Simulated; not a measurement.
The numbers below are computed, except where a source is named.
Question: These are the eigenvalues of the occupied orbitals of an atom or ion with whole-number occupations (eV). Level of theory: scalar-relativistic Kohn-Sham, PBE, spin-polarised, spherical densities, finite nucleus; Fermi nuclear charge, rms radius of each element as measured or else 0.836 A^(1/3) + 0.57 fm (a radial shooting solver on a logarithmic mesh with Libxc functionals).

orbital  eigenvalue
1s up     -97507.55
1s down   -97507.22
2s up     -21034.09
2s down   -21005.96
2p up     -18579.47
2p down   -18556.35
3s up     -7890.321
3s down   -7857.106
3p up     -7180.426
3p down   -7147.407
3d up     -6564.583

Which element is it, and in what charge state? The configuration may be excited. Open shells, if any, are filled with parallel spins first.

Answer: Z = 84, polonium, charge +61: Po61+ in [Ar] 3d5. The list shows which subshells hold electrons but not how many an open one holds; the 1s level, -3583.3 hartree, gives Z - s = 84.7 by -(Z - s)^2/2, which with screening and relativity narrows Z to a few neighbours, and the depths of the outer levels then fix element, charge and occupations together.

Cost: the run behind this took 0.14 s on one thread (processor not recorded).
